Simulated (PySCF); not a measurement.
One of the candidates below gave these computed data.

All candidates are C9H7NSi.

* UV, first state: lowest singlet excitation: 4.54 eV (273 nm, f = 0.081) [TDDFT CAM-B3LYP/def2-SVPD]
* Rotational structure: rotational constants A, B, C: 1.571, 0.878, 0.567 GHz [PBE0-D3(BJ)/def2-SVP]
* Dipole: 4.27 D [CAM-B3LYP/def2-SVPD]
* 13C NMR: chemical shifts (computed TMS as zero) by class: 153.5 (1 C), 153.4 (1 C), 134.3 (1 C), 133.1 (1 C), 132.9 (1 C), 128.9 (1 C), 125.7 (1 C), 116.2 (1 C), 108.4 (1 C) ppm [GIAO KT2/pcSseg-2]
* NMR, other nuclei: isotropic shieldings of nuclei other than C and H, by class: -40 (1 N), 394 (1 Si) ppm [GIAO KT2/pcSseg-2]
* 1H NMR: chemical shifts (computed TMS as zero) by class: 8.18 (1 H), 7.67 (1 H), 7.49 (1 H), 7.17 (1 H), 6.47 (1 H), 4.97 (2 H) ppm [GIAO KT2/pcSseg-2]
* Triplet: lowest triplet excitation (Tamm–Dancoff): 2.99 eV [TDA CAM-B3LYP/def2-SVPD]
* Polarisability: 133.7 au [CAM-B3LYP/def2-SVPD]

Gas-phase values; electronic properties from PySCF, density fitting. Levels stand in brackets. Geometry: PBE0-D3(BJ)/def2-SVP; no solvent, vibrations or thermal averaging. NMR classes are plain means over equivalent atoms (diastereotopic ones count apart unless rotation or inversion swaps them), as if these changed places fast.

Problem. Which candidate is it?
A. `N#C[Si@H]1C=Cc2ccccc21`
B. `N#Cc1cccc2c1C=C[SiH2]2`
C. `N#CC1=Cc2ccccc2[SiH2]1`

Solution. B. It is `N#Cc1cccc2c1C=C[SiH2]2`. Numbering: `[N:1]#[C:2][c:3]1[cH:4][cH:5][cH:6][c:7]2[c:8]1[CH:9]=[CH:10][SiH2:11]2`. Its formula, C9H7NSi, gives 8 degrees of unsaturation: 2 rings and 6 π bonds in the structure found (Kekulé form). 9 carbons fall into 9 classes; from least to most shielded: alkene CH carbon [C9] (153.5 ppm), substituted aromatic carbon [C8] (153.4 ppm), aromatic CH carbon [C6] (134.3 ppm), aromatic CH carbon [C4] (133.1 ppm), substituted aromatic carbon [C7] (132.9 ppm), alkene CH carbon [C10] (128.9 ppm), aromatic CH carbon [C5] (125.7 ppm), nitrile carbon [C2] (116.2 ppm), substituted aromatic carbon [C3] (108.4 ppm). Hydrogen classes from least to most shielded: 1 H on an alkene CH carbon, C9 (8.18 ppm), 1 H on an aromatic CH carbon, C6 (7.67 ppm), 1 H on an aromatic CH carbon, C4 (7.49 ppm), 1 H on an aromatic CH carbon, C5 (7.17 ppm), 1 H on an alkene CH carbon, C10 (6.47 ppm), 2 H on an SiH2 silicon, Si11 (4.97 ppm). The other shieldings belong to: -40 ppm, nitrile nitrogen [N1]; 394 ppm, SiH2 silicon [Si11]. The optimised geometry has point group Cs and is an asymmetric top.

The others, at the same levels:
- `N#C[Si@H]1C=Cc2ccccc21` fails: its computed 13C shifts are 158.1 (1 C), 150.3 (1 C), 132.9 (1 C), 130.6 (1 C), 128.1 (1 C), 127.9 (1 C), 124.3 (1 C), 120.5 (1 C), 113.6 (1 C) ppm, 1H shifts are 7.69 (1 H), 7.62 (1 H), 7.36 (1 H), 7.27 (1 H), 7.24 (1 H), 6.04 (1 H), 5.19 (1 H) ppm and lowest singlet excitation is 4.38 eV (283 nm, f = 0.083) (against 4.54 eV).
- `N#CC1=Cc2ccccc2[SiH2]1` fails: its computed 13C shifts are 163.3 (1 C), 148.7 (1 C), 132.9 (1 C), 131.4 (1 C), 129.8 (1 C), 129.1 (1 C), 125.9 (1 C), 116.4 (1 C), 108.4 (1 C) ppm, 1H shifts are 7.86 (1 H), 7.61 (1 H), 7.38 (1 H), 7.35 (1 H), 7.31 (1 H), 5.04 (2 H) ppm and lowest singlet excitation is 4.19 eV (296 nm, f = 0.265) (against 4.54 eV).

Wall times with 18 atoms in the input: TDDFT CAM-B3LYP/def2-SVPD (3 runs), 86 s to 2.5 min each; PBE0-D3(BJ)/def2-SVP geometry optimisation, 2.7 min; KT2/pcSseg-2 NMR shielding (3 runs), 2.9 to 3.7 min each. They ran on one thread of Arm Neoverse V2. The times give a sense of scale, and aren't a controlled comparison. The hosts were shared, so the times are rough.
